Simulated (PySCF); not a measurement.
Al(H)(Cl)2(SH2) (AlCl₂H₃S), SMILES S.[Cl][AlH][Cl] (of its parts, which are bonded in the computed structure), neutral, multiplicity 1. Atoms are numbered in the order given.

```xyz
7

Al     0.7250    -0.3748     0.0000
H      2.2934    -0.2547     0.0000
Cl    -0.2740    -0.9303     1.7958
Cl    -0.2740    -0.9303    -1.7958
S     -0.0334     2.0666     0.0000
H     -0.9339     1.8460     0.9857
H     -0.9339     1.8460    -0.9857
```

The structure is a stationary point at PBE0-D3(BJ)/def2-SVP.

Method: PySCF with ωB97X/def2-TZVP.

Symmetry labels are those of the subgroup Cs that the program uses (full group Cs).

Question: List the valence orbital energies around the gap with their symmetry. (Estimate from the structure and the level; the computed values follow.)

Answer: 
| orbital | symmetry | energy (eV) |
|---|---|---|
| HOMO−7 | A' | -14.52 |
| HOMO−6 | A' | -12.84 |
| HOMO−5 | A" | -12.74 |
| HOMO−4 | A' | -12.37 |
| HOMO−3 | A" | -11.48 |
| HOMO−2 | A' | -11.38 |
| HOMO−1 | A" | -11.21 |
| HOMO | A' | -10.96 |
| LUMO | A" | 1.15 |
| LUMO+1 | A' | 1.71 |
| LUMO+2 | A' | 2.15 |
| LUMO+3 | A' | 2.66 |
